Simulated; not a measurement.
Coupled-cluster diagnostics for the cluster BC5.

Geometry of the doublet (PBE-D4/def2-SVP):

```
atom    x (Å)    y (Å)    z (Å)
  B1  -0.8622  -0.5861   2.2395
  C2   0.3325   1.0147  -0.9586
  C3   0.1607  -1.5901  -0.2127
  C4  -0.2974  -0.8322   0.8482
  C5   0.1487  -0.1580  -0.3557
  C6   0.5177   2.1517  -1.5608
```

Correlated methods freeze 6 core orbitals. In CCSD on the charge 0 doublet the largest single amplitude is 0.25, so its Hartree–Fock determinant may place the open shell otherwise than the density functionals do. Another isomer (doublet) lies 2.64 eV lower at PBE0-D4/def2-TZVP; other spin states weren't run for this one.

Q: Estimate the CCSD(T) correlation energy, the shares of MP2 and (T), T1 and the reference's ⟨S²⟩ for: charge 0, doublet, own geometry in def2-TZVPP; and the rough time on 4 threads of Intel Xeon Platinum 8488C on a shared host.

A: 
```json
{"state": "charge 0, doublet, own geometry", "basis": "def2-TZVPP", "correlation (eV)": "-22.306", "MP2 share (%)": "87.7", "(T) share (%)": "6.6", "T1": "0.078", "⟨S²⟩ (pure)": "1.34 (0.75)", "wall time": "5.3 min", "remarks": "large T1 (0.078), spin-contaminated (⟨S²⟩ 1.34)"}
```
Customary marks for T1 are 0.02 (closed shells), 0.045 (open shells) and about 0.05 (3d metals). T1 exceeds 0.02 in 1 of 1 rows and 0.045 in 1; the higher it lies, the less the single-reference result can be trusted.
